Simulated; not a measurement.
Gas-phase electronic energies from the program, PBE0-D4/def2-TZVP geometries. CCSD(T)/CBS adds triple-zeta CCSD(T) − MP2 to the extrapolated MP2 energy (def2 sets, frozen cores). Scalar relativity is left out up to krypton. Each species was taken in one conformer, which may not be the lowest.

Consider the isomerisation: `B[O][Zn][SiH3]` → `O[SiH2][BH][ZnH]`.

`B[O][Zn][SiH3]`:

Cartesian coordinates in Å:
```
B -2.638 -0.786 0.381
O -1.541 -0.347 1.001
Zn 0.085 0.077 0.352
Si 2.236 0.660 -0.366
H -3.629 -1.009 1.033
H -2.661 -0.966 -0.820
H 3.252 -0.249 0.229
H 2.333 0.565 -1.847
H 2.563 2.055 0.036
```

`O[SiH2][BH][ZnH]`:

Cartesian coordinates in Å:
```
O 1.246 -0.937 -0.787
Si 0.821 -0.320 0.695
B -0.901 0.665 0.514
Zn -1.881 0.802 -1.311
H 2.061 -1.437 -0.840
H 0.693 -1.427 1.695
H 1.899 0.588 1.201
H -1.332 1.168 1.515
H -2.607 0.898 -2.683
```

```json
{"level": "CCSD(T)/def2-TZVPP", "ΔE (kJ/mol)": "177.7"}
{"level": "MP2/def2-QZVPP", "ΔE (kJ/mol)": "186.7"}
```

(1) What does CCSD(T)/CBS give? (Estimate.)

Largest T1 diagnostic among the species: 0.016.

Answers

(1) The calculation gave: +179.7 kJ/mol. The listed levels differ from it by -2.0, 7.0 kJ/mol.

The D4 term adds −4.8 kJ/mol with B3LYP and −2.5 kJ/mol with PBE0; it sums over pairs of atoms, weighted by their polarisabilities, and B3LYP, whose exchange is more repulsive, gets the larger term.

CCSD(T)/CBS has its own doubt, a few kJ/mol, so smaller differences from it don't rank the levels.

B3LYP here is the variant with VWN-RPA as its local correlation; programs differ in this.

Wall-clock times of runs on species here (9 atoms): PBE0-D4/def2-TZVPP single point (2 runs), 2.4 to 3.7 s each; PBE0-D4/def2-TZVP relaxation (2 runs), 44 to 72 s each; PBE0-D4/def2-TZVP vibrational analysis, 2.1 min. They ran on 4 threads of AMD EPYC 7R13 or Arm Neoverse V2. The hosts were shared with other jobs. The program was a development build.
